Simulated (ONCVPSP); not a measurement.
# Scattering properties, ONCV potential for tellurium (Te)

ONCVPSP 4.0.1 input, shortened (lines: element, Z, core and valence counts, functional; n l f; lmax; l rc ep ncon nbas qcut; lloc lpopt rc5 dvloc0; l nproj debl; icmod fcfact rcfact), PBEsol, scalar-relativistic:

```
  Te 52.00    6    5  -116133      upf
    1    0    2.00
    2    0    2.00
    2    1    6.00
    3    0    2.00
    3    1    6.00
    3    2   10.00
    4    0    2.00
    4    1    6.00
    4    2   10.00
    5    0    2.00
    5    1    4.00
    2
    0    1.30    0.00    4    8   11.80
    1    1.40    0.00    3    8   10.20
    2    0.90    0.00    4    8   11.40
    4    5    0.60    0.00
    0    2    1.40
    1    2    1.60
    2    1    1.30
    0    0.00    0.00
```

The phase is arctan(r·R′/R) of the radial function R(r), unwrapped; energies in Ha, scanned from -8 to 5 Ha. A pole is an energy at which the radial function vanishes at the test radius. The pseudo phase is shifted by a multiple of π to meet the all-electron one at the reference energy, and phase errors are pseudo minus all-electron; the curves can meet again beyond the range given. Levels narrower than the energy grid can be missing from the lists of poles. Where the grid stepped over a known ghost or core level, its pole and its step of π were put in at the level’s energy.

```csv
channel,radius (bohr),reference energy (Ha),"poles, all-electron","poles, pseudo",unbroken range about the reference energy with phases within 0.05 rad,phase error 1 Ha above the reference energy (rad)
s,1.32,-0.56,-5.49,"-6.91, -5.49",above -6.8,+0.000
p,1.42,-0.22,-3.73,-3.73,the whole range,-0.001
d,0.91,-1.53,none,4.81,the whole range,-0.001
```

Note: ghosts flagged at negative energy: s at -187.9 eV; GHOST(+) flagged for p at 303.2 eV. A true bound ghost makes a file unfit for plane-wave use.

Phases in the d channel:

```csv
E (Ha),all-electron,pseudo
-7.96,1.002,0.989
-7.24,0.927,0.913
-6.52,0.826,0.810
-5.80,0.685,0.667
-5.08,0.485,0.467
-4.36,0.207,0.190
-3.64,-0.140,-0.152
-2.92,-0.491,-0.496
-2.20,-0.776,-0.777
-1.48,-0.983,-0.983
-0.76,-1.128,-1.129
-0.04,-1.234,-1.236
0.68,-1.312,-1.316
1.40,-1.374,-1.379
2.12,-1.423,-1.431
2.84,-1.464,-1.474
3.56,-1.499,-1.512
4.28,-1.529,-1.547
5.00,-1.557,-1.579
```

The ONCVPSP run behind this took 3.9 s of wall time on one thread (processor not recorded).
